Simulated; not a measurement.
`B[Se][SiH2][SiH3]` + ethanol → `B[Se]C(C)O` + disilane  (formal exchange of groups at the Se–Si bond)

Program: an electronic-structure code. Geometries: PBE0-D4/def2-TZVP. ΔE: electronic, gas phase. CCSD(T)/CBS is the MP2 limit (def2-TZVPP, def2-QZVPP) plus CCSD(T) − MP2 in def2-TZVPP, frozen cores. DFT in def2-TZVPP. B3LYP here is the variant with VWN-RPA as its local correlation; programs differ in this. For Se outer-core shells are correlated without core-valence functions, which leaves a few kJ/mol of doubt a bond. Scalar relativity is left out up to krypton. One conformer a species, not always the lowest.

```tsv
level	ΔE (kJ/mol)	difference from CCSD(T)/CBS
PBE-D4	75.4	-7.4
r2SCAN-D4	77.7	-5.1
PBE0-D4	83.2	0.4
B3LYP-D4	79.6	-3.2
ωB97X-V	80.8	-2.0
ωB97M-V	81.4	-1.4
B2PLYP	79.3	-3.5
PBE	74.6	-8.2
r2SCAN	77.6	-5.2
PBE0	82.3	-0.5
B3LYP	78.1	-4.7
HF/def2-TZVPP	93.7	10.9
MP2/def2-TZVPP	80.4	-2.4
SCS-MP2/def2-TZVPP	79.8	-3.0
CCSD/def2-TZVPP	80.9	-1.9
CCSD(T)/def2-TZVPP	77.7	-5.1
HF/def2-QZVPP	94.1	11.3
MP2/def2-QZVPP	83.4	0.6
SCS-MP2/def2-QZVPP	82.7	-0.1
HF/CBS(def2)	94.1	11.3
MP2/CBS(def2)	85.4	2.6
CCSD/CBS(def2)	85.9	3.1
CCSD(T)/CBS	82.8	0
```

Largest T1 diagnostic among the species: 0.014.

In def2-TZVPP, CCSD(T) changes the Hartree–Fock value by −16.0 kJ/mol (the triples alone add −3.2 kJ/mol) and MP2 changes it by −13.4 kJ/mol. From PBE to PBE0 (25 % exact exchange), in def2-TZVPP and without D4, ΔE moves by +7.7 kJ/mol.

CCSD(T)/CBS has its own doubt, a few kJ/mol and more with outer-core shells, so smaller differences from it don't rank the levels.

Wall times of runs on species here (8 to 12 atoms): PBE-D4/def2-TZVPP single point (4 runs), 1.2 to 3.1 s each; r2SCAN-D4/def2-TZVPP single point (4 runs), 2.3 to 6 s each; PBE0-D4/def2-TZVP relaxation (4 runs), 6 s to 4 min each; PBE0-D4/def2-TZVP vibrational analysis (3 runs), 20 s to 2.1 min each. They ran on 2 to 4 threads of Arm Neoverse V1 or Intel Xeon 6975P-C (where recorded). Some hosts were shared, so the times are rough. The program was a development build.
